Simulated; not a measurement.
Values are calculated unless marked as measured or tabulated.
Charge is removed step by step from the 6s1/2 level of the actinium ion Ac2+, starting from [Rn] 7s1. Level of theory: Dirac Kohn-Sham, PBE, spin-unpolarised, spherical densities, finite nucleus; Fermi nuclear charge, rms radius 5.6697 fm (a radial shooting solver on a logarithmic mesh with Libxc functionals).

removed (e),E - E(0) (eV),eigenvalue (eV),E minus straight line (eV)
0,0.000,-54.241,0.000
0.1,5.484,-55.446,-0.552
0.2,11.089,-56.658,-0.982
0.3,16.816,-57.876,-1.292
0.4,22.665,-59.101,-1.479
0.5,28.636,-60.332,-1.543
0.6,34.732,-61.570,-1.484
0.7,40.951,-62.814,-1.300
0.8,47.294,-64.064,-0.992
0.9,53.764,-65.319,-0.559
1,60.358,-66.581,0.000

Removing the whole electron costs 60.358 eV by Delta-SCF, against 54.241 eV from minus the eigenvalue at the starting occupation. Slater's transition state (half an electron removed) gives 60.332 eV. Integrating minus the eigenvalue over the occupation (Janak's theorem) gives 60.358 eV. The mean slope of the eigenvalue, de/dn, is 12.3 eV per electron.

Time and hardware: 11 timed runs behind this took 0.19 to 0.2 s of wall time each (median 0.19 s), on one thread (processor not recorded).
